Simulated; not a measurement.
Consider the redistribution: `[NH2][GeH2][Cl]` + `CC[SiH2]F` → `[NH2][GeH]([F])[Cl]` + `CC[SiH3]`.

Computed with an electronic-structure code on PBE0-D4/def2-TZVP structures; ΔE is electronic, products minus reactants. CCSD(T)/CBS is the MP2 limit (def2-TZVPP, def2-QZVPP) plus CCSD(T) − MP2 in def2-TZVPP, frozen cores. This one scheme is used for every species. DFT in def2-TZVPP. B3LYP here is the variant with VWN-RPA as its local correlation; programs differ in this. HSE06 is defined as in plane-wave codes. For Ge outer-core shells are correlated without core-valence functions, which leaves a few kJ/mol of doubt a bond. Scalar relativity is left out up to krypton. One conformer a species, not always the lowest.

```tsv
level	ΔE (kJ/mol)	difference from CCSD(T)/CBS
LDA (SPW92)	65.9	-3.8
PBE-D4	61.3	-8.4
revPBE-D4	58.5	-11.2
BLYP-D4	63.5	-6.2
r2SCAN-D4	65.4	-4.3
B97M-V	66.2	-3.5
B3LYP-D4	66.8	-2.9
r2SCANh-D4	66.4	-3.3
r2SCAN0-D4	67.7	-2.0
HSE06-D4	64.6	-5.1
CAM-B3LYP-D4	67.8	-1.9
ωB97M-V	66.5	-3.2
PBE-QIDH	66.4	-3.3
PBE	62.1	-7.6
revPBE	61.1	-8.6
BLYP	65.4	-4.3
r2SCAN	65.5	-4.2
PBE0	65.3	-4.4
B3LYP	68.1	-1.6
r2SCANh	66.5	-3.2
r2SCAN0	67.9	-1.8
HSE06	65.2	-4.5
BHLYP	70.7	1.0
CAM-B3LYP	68.4	-1.3
LC-ωPBE	64.3	-5.4
RPA@PBE/def2-TZVPP	64.4	-5.3
HF/def2-SVP	58.2	-11.5
MP2/def2-SVP	48.8	-20.9
CCSD/def2-SVP	49.2	-20.5
CCSD(T)/def2-SVP	47.8	-21.9
HF/def2-TZVPP	69.7	0.0
MP2/def2-TZVPP	66.7	-3.0
SCS-MP2/def2-TZVPP	66.0	-3.7
CCSD/def2-TZVPP	66.8	-2.9
CCSD(T)/def2-TZVPP	65.0	-4.7
MP2/def2-QZVPP	69.7	0.0
SCS-MP2/def2-QZVPP	68.7	-1.0
HF/CBS(def2)	70.5	0.8
MP2/CBS(def2)	71.5	1.8
CCSD/CBS(def2)	71.5	1.8
CCSD(T)/CBS	69.7	0
```

Largest T1 diagnostic among the species: 0.011.

From PBE to PBE0 (25 % exact exchange), in def2-TZVPP and without D4, ΔE moves by +3.2 kJ/mol. At CCSD(T), def2-SVP lies −21.9 kJ/mol from the extrapolated value and def2-TZVPP −4.7 kJ/mol. Leaving LDA and LC-ωPBE aside and taking each functional with its dispersion term where it has one, the values, not all of them listed here, spread over 11.2 kJ/mol, from revPBE-D4 to BHLYP-D4. LDA lies +3.8 kJ/mol from PBE without D4.

CCSD(T)/CBS has its own doubt, a few kJ/mol and more with outer-core shells, so smaller differences from it don't rank the levels.

Wall times of runs on species here (7 to 11 atoms): BLYP-D4/def2-TZVPP single point (4 runs), 1.6 to 4.9 s each on 2 threads; PBE0-D4/def2-TZVPP single point (4 runs), 2.4 to 7 s each on 2 threads; HSE06-D4/def2-TZVPP single point (2 runs), 3 to 6 s each on 2 threads; B3LYP-D4/def2-TZVPP single point (4 runs), 3.4 to 11 s each on 2 threads; PBE0-D4/def2-TZVP relaxation (4 runs), 15 s to 1.7 min each on 2 threads, plus one NVIDIA H100 GPU for one of the runs; PBE0-D4/def2-TZVP vibrational analysis (4 runs), 70 s to 4.4 min each on 2 threads, plus one NVIDIA H100 GPU for one of the runs. The processor was AMD EPYC 7R13 (where recorded). Some hosts and some GPUs were shared with other jobs. The program was a development build.
